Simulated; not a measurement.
Lv I, configuration [Rn] 5f13 6d9 7s2 7p6 (a chosen configuration; the ground configuration is not known).

Method: Dirac Kohn-Sham, PBE, spin-unpolarised, spherical densities, finite nucleus; open shells are shared between the two j in proportion to 2j + 1; Fermi nuclear charge, rms radius 6.12 fm (estimated from 0.836 A^(1/3) + 0.57 fm); computed with a radial shooting solver on a logarithmic mesh with Libxc functionals.

Energy parts (eV):
part                       energy
total                 -1421355.73
kinetic                2120044.23
electron-nucleus      -4018030.31
Hartree                 497194.92
exchange-correlation    -20564.56

Orbitals (lengths in bohr, moments of r in powers of bohr; <r^-3> diverges for s and p1/2; r(max) is where P^2 peaks):
| orbital | occ. | eigenvalue (eV) | <1/r> | <r^-3> | <r> | r(max) |
|---|---|---|---|---|---|---|
| 1s1/2 | 2 | -210999.4 | 204.4 | - | 0.009155 | 0.004763 |
| 2s1/2 | 2 | -43669.60 | 55.60 | - | 0.03748 | 0.03223 |
| 2p1/2 | 2 | -42742.15 | 57.02 | - | 0.02864 | 0.02033 |
| 2p3/2 | 4 | -29424.15 | 30.00 | 85120 | 0.04281 | 0.03314 |
| 3s1/2 | 2 | -11821.58 | 19.22 | - | 0.1000 | 0.09351 |
| 3p1/2 | 2 | -11328.73 | 19.46 | - | 0.09192 | 0.08446 |
| 3p3/2 | 4 | -8088.234 | 12.29 | 23560 | 0.1172 | 0.1091 |
| 3d3/2 | 4 | -7278.812 | 12.19 | 4279 | 0.09964 | 0.08220 |
| 3d5/2 | 6 | -6752.378 | 11.21 | 2751 | 0.1063 | 0.08809 |
| 4s1/2 | 2 | -3458.391 | 8.118 | - | 0.2148 | 0.2075 |
| 4p1/2 | 2 | -3207.842 | 8.098 | - | 0.2096 | 0.2012 |
| 4p3/2 | 4 | -2273.256 | 5.672 | 7031 | 0.2552 | 0.2460 |
| 4d3/2 | 4 | -1876.233 | 5.505 | 1258 | 0.2461 | 0.2320 |
| 4d5/2 | 6 | -1731.682 | 5.155 | 777.4 | 0.2579 | 0.2431 |
| 4f5/2 | 6 | -1212.374 | 4.947 | 214.0 | 0.2367 | 0.1976 |
| 4f7/2 | 8 | -1169.330 | 4.818 | 192.3 | 0.2422 | 0.2023 |
| 5s1/2 | 2 | -948.5185 | 3.755 | - | 0.4222 | 0.4115 |
| 5p1/2 | 2 | -832.9163 | 3.672 | - | 0.4267 | 0.4134 |
| 5p3/2 | 4 | -557.5370 | 2.736 | 2071 | 0.5135 | 0.4958 |
| 5d3/2 | 4 | -387.0240 | 2.541 | 340.1 | 0.5378 | 0.5090 |
| 5d5/2 | 6 | -348.9206 | 2.397 | 205.9 | 0.5624 | 0.5312 |
| 6s1/2 | 2 | -201.9348 | 1.720 | - | 0.8371 | 0.7994 |
| 6p1/2 | 2 | -157.1836 | 1.621 | - | 0.8802 | 0.8304 |
| 5f5/2 | 5.57143 | -144.8512 | 2.064 | 44.70 | 0.6280 | 0.5595 |
| 5f7/2 | 7.42857 | -136.1292 | 2.012 | 39.57 | 0.6421 | 0.5709 |
| 6p3/2 | 4 | -91.9093 | 1.224 | 466.6 | 1.086 | 1.012 |
| 6d3/2 | 3.6 | -37.3076 | 1.005 | 57.62 | 1.302 | 1.154 |
| 6d5/2 | 5.4 | -31.0350 | 0.9394 | 33.33 | 1.382 | 1.215 |
| 7s1/2 | 2 | -25.3082 | 0.7033 | - | 1.876 | 1.691 |
| 7p1/2 | 2 | -13.6756 | 0.6009 | - | 2.173 | 1.886 |
| 7p3/2 | 4 | -5.4995 | 0.4190 | 48.36 | 3.016 | 2.505 |

The highest occupied level is 7p3/2 at -5.499 eV. The density falls to 0.001 e/bohr^3 at r = 4.90 bohr. Summed over all electrons, <r^2> = 101.3 bohr^2, which gives a Langevin (diamagnetic) susceptibility term of -80.2 x 10^-6 cm^3/mol. The electron density at the nucleus is 5.053e+07 e/bohr^3.

Cost: the calculation behind this took 0.23 s of wall time on one thread (processor not recorded).
